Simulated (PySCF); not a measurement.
Dipole moment (D) of eight silicon and germanium compounds: PBE beside HF, computed with PySCF for isolated molecules in the bases named; differences from unrounded values. The eight are the first of their class met in an unordered collection, after screening for sound electronic states; none was chosen by its value, except that the dipole had to exceed 0.05 D. Each molecule has one DFT geometry for both levels.

```csv
molecule,basis,HF,PBE,difference
"Se(NH2)(OSiH3) (H5NOSeSi), SMILES N[Se]O[SiH3]",def2-TZVP,1.70,…,…
"C3H4FNSi, SMILES N#C/C=C\[SiH2]F",def2-TZVP,3.10,…,…
"C4H11FSi, SMILES CC(C)C[SiH2]F",def2-TZVP,1.91,1.74,-0.17
"Si(F)(Cl)2(OMe) (CH₃Cl₂FOSi), SMILES CO[Si](F)(Cl)Cl",def2-TZVP,2.18,1.94,-0.24
"C3H4F2Si, SMILES FC(C#C[SiH3])F",def2-TZVP,2.26,1.92,-0.34
"N-methyl-N-silylethenamine (C3H9NSi), SMILES C=CN(C)[SiH3]",def2-TZVP,1.44,…,…
"C2H4ClFOSi, SMILES CC(=O)[Si@@H](F)Cl",def2-TZVP,1.39,1.32,-0.08
"chloro(chlorosilyloxy)silane (Cl2H4OSi2), SMILES Cl[SiH2]O[SiH2]Cl",def2-TZVP,1.67,1.37,-0.30
```

Complete the blanks. (An estimate is asked for; the answer gives what the named calculation found.)


- Se(NH2)(OSiH3) (H5NOSeSi), SMILES N[Se]O[SiH3], PBE: 1.75
- Se(NH2)(OSiH3) (H5NOSeSi), SMILES N[Se]O[SiH3], difference: 0.05
- N-methyl-N-silylethenamine (C3H9NSi), SMILES C=CN(C)[SiH3], PBE: 1.42
- N-methyl-N-silylethenamine (C3H9NSi), SMILES C=CN(C)[SiH3], difference: -0.01
- C3H4FNSi, SMILES N#C/C=C\[SiH2]F, PBE: 2.85
- C3H4FNSi, SMILES N#C/C=C\[SiH2]F, difference: -0.25

PBE lies below HF in 7 and above it in 1 of the eight; the mean signed difference is -0.17 and the largest -0.34 D.
